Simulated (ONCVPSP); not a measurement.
## neptunium, ONCV: configuration errors across variants

ONCVPSP 4.0.1 input, shortened (lines: element, Z, core and valence counts, functional; n l f; lmax; l rc ep ncon nbas qcut; lloc lpopt rc5 dvloc0; l nproj debl; icmod fcfact rcfact), PBE, scalar-relativistic:

```
  Np 93.00   12    6        4      upf
    1    0    2.00
    2    0    2.00
    2    1    6.00
    3    0    2.00
    3    1    6.00
    3    2   10.00
    4    0    2.00
    4    1    6.00
    4    2   10.00
    4    3   14.00
    5    0    2.00
    5    1    6.00
    5    2   10.00
    5    3    3.50
    6    0    2.00
    6    1    6.00
    6    2    1.50
    7    0    2.00
    3
    0    2.10    0.00    3    6    4.60
    1    2.00    0.00    3    7    3.70
    2    1.60    0.00    4    8    8.70
    3    1.30    0.00    4    8    7.40
    4    5    1.00    0.00
    0    2    1.40
    1    1    3.40
    2    2    0.30
    3    2    1.50
    3    5.00    1.30
```

All-electron excitation energies from the reference (eV): (1) 5d10 5f4 6s2 6p6 6d1 7s2 -1.320; (2) 5d10 5f4 6s2 6p6 6d1 7s1 5.497; (3) 5d10 5f4 6s2 6p6 6d1 7s0 17.752.

4 further variants failed, have other tests or too few solved ones, and are left out.

A true bound ghost makes a file unfit for plane-wave use even where its test errors are small: the radial tests pick states by their node count and pass the ghost by.

Errors AE − PS in meV (a dash: test not solved or not reliable):

```tsv
change	(1)	(2)	(3)	bound ghosts	GHOST(+) flags above zero
base	-12	-12	-15	s, p	f
s: qcut 5.3; p: qcut 4.3; d: qcut 10; f: qcut 8.5	-15	-16	-20	s, p	f
s: qcut 5.9; p: qcut 4.8; d: qcut 11.2; f: qcut 9.5	-18	-20	-24	s, p	s
```

Q: Give the same row for: s: qcut 4.9; p: qcut 4; d: qcut 9.3; f: qcut 7.9.

A: -13, -14, -17; bound ghosts: s, p; GHOST(+) flags above zero: f.

Timing: 4 timed runs behind this took 4.5 to 4.7 s of wall time each, on one thread (processor not recorded).
